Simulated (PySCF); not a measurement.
# Electric field gradients and quadrupole coupling constants

Compound: C₂H₁₁PSSi₂.
Geometry (GFN2-xTB, Å), atoms numbered from 1 in this order:
```
atom  x, y, z in Å
C1    -2.4476   -1.1376    0.0996
S2    -0.9754   -1.6003   -0.8563
Si3    0.3355    0.0701   -0.3444
C4     1.5259    0.1916   -1.8298
Si5    1.4390   -0.3476    1.6919
P6    -0.9435    1.9449   -0.4088
H7    -2.2299   -1.1892    1.1628
H8    -3.2273   -1.8475   -0.1552
H9    -2.7571   -0.1322   -0.1790
H10    1.9799   -0.7719   -2.0384
H11    2.3207    0.9030   -1.6264
H12    1.0060    0.5150   -2.7281
H13    1.6433    0.9116    2.4171
H14    2.7499   -0.9585    1.4708
H15    0.6732   -1.2301    2.5766
H16    0.1458    2.7706   -0.2051
H17   -1.2455    1.9201    0.9429
```

Field gradients from the PBE0/pcSseg-1 density (PySCF, non-relativistic), principal values in atomic units, ordered |Vxx| ≤ |Vyy| ≤ |Vzz|:

```csv
atom,Vxx,Vyy,Vzz
S2,0.3050,2.0913,-2.3963
```

Problem. Find the asymmetry η = (Vxx − Vyy)/Vzz and the couplings χ = eQV/h (234.96 MHz × Q in barn × V in au), with Q(33S) = −0.0678 b.

Solution. 
```tsv
atom	environment	nucleus	η	χzz (MHz)	χxx (MHz)	χyy (MHz)
S2	sulfur bonded to C and Si	33S	0.75	38.17	-4.86	-33.32
```

Problem. What is Vzz at S2 in SI units (1 au = 9.71736 × 10²¹ V/m²)?

Solution. -2.3963 au = -23.286 × 10²¹ V/m².

Problem. And the gradient at the other heavy atoms, for which no coupling is worked out here?

Solution. 
| atom | environment | Vzz (au) | η |
| --- | --- | --- | --- |
| C1 | S-methyl carbon | 0.287 | 0.02 |
| Si3 | four-coordinate silicon | 0.384 | 0.84 |
| C4 | Si-methyl carbon | -0.017 | 0.25 |
| Si5 | SiH3 silicon | 0.078 | 0.32 |
| P6 | three-coordinate phosphorus | -0.927 | 0.38 |

Were the hydrogens deuterons (Q(2H) = 0.00286 b), χzz would run from 109 kHz (H13) to 219 kHz (H10 and H11).

One conformer (not necessarily the lowest) at the GFN2-xTB geometry, without solvent, vibrations or thermal averaging. GFN2-xTB bond lengths can be off by several hundredths of an ångström, more for odd bonds, and the gradients follow them. With a basis this small, the couplings can be 20 % off.

Timing: the PBE0/pcSseg-1 NMR shielding run behind this (17 atoms in its input) took 69 s of wall time on one thread of Arm Neoverse N1, with a peak memory of 0.84 GiB. The host was shared with other jobs.
